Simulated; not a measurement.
Harmonic frequencies (cm⁻¹) at PBE0-D4/def2-TZVP from the program: 33, 80, 115, 136, 139, 200, 266, 267, 343, 352, 383, 424, 446, 506, 532, 630, 653, 736, 831, 875, 898, 919, 961, 1928, 1935, 2013, 2187, 2211, 2221, 2235.

Each molecule was computed in one conformer, which needn't be the lowest.

Q: Which molecule is it?
A. `O[Si](F)([AlH2])CCl`
B. `[F][Al]([GaH2])[SiH2][SiH3]`
C. `[SiH3]O[SiH2]BS`
D. `NB(O)CO`

A: B.

Wall times of runs on species here: PBE0-D4/def2-TZVP vibrational analysis (4 runs), 1.9 to 4.8 min each. They ran on 2 to 4 threads of various AMD EPYC and Arm Neoverse processors (where recorded), plus one NVIDIA H100 GPU for one of the runs. Some shared hosts and GPUs; development build.
